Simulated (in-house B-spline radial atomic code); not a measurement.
Removing one electron from Lr LXVIII (Lr67+)

Closed shell [Ar] 3d10 4s2 4p6. Computed with a B-spline radial code for spherical atoms: Koopmans values of Dirac-Hartree-Fock plus a diagonal self-energy, in second order or with its direct term screened (direct RPA, with the hole-particle interaction, or full time-dependent Hartree-Fock), linearised in energy; no-pair Dirac-Coulomb Hamiltonian, finite nucleus. Shifts add to the Koopmans value (the ΔSCF shift is orbital relaxation alone); the final value takes TDHF screening with Breit and QED.

Command:
```bash
python run_mb.py task.json out
```
Settings (nuclear radius in fm, box in bohr, cutoff in hartree):
```
basis_form          2
Z                   103
core_configuration  [Ar] 3d10 4s2 4p6
rms_radius          5.94651
mass_number         266
speed_of_light      137.036
box_radius          2.075
lmax                7
intervals           55
virtual_cutoff      42436.0
```

Cost of the run: 39 s on 1 thread of Arm Neoverse N1 (shared host).

Energies in eV:

```json
{"subshell": "4p3/2", "Koopmans": "4994.44", "ΔSCF shift": "-0.703", "second order": "?", "direct RPA": "?", "hole-particle": "?", "TDHF": "?", "Breit + QED": "?", "final": "?"}
```

Task: What does the self-energy do to 4p3/2?

Result: It shifts the removal energy by 2.018 eV in second order, 1.641 with direct RPA, 1.773 with the hole-particle term and 1.837 with TDHF screening (quasi-particle weight 0.997); Breit and QED add -6.571 eV. The final value is 4989.70 eV, against 4990 ± 40 eV (NIST, tabulated theory).
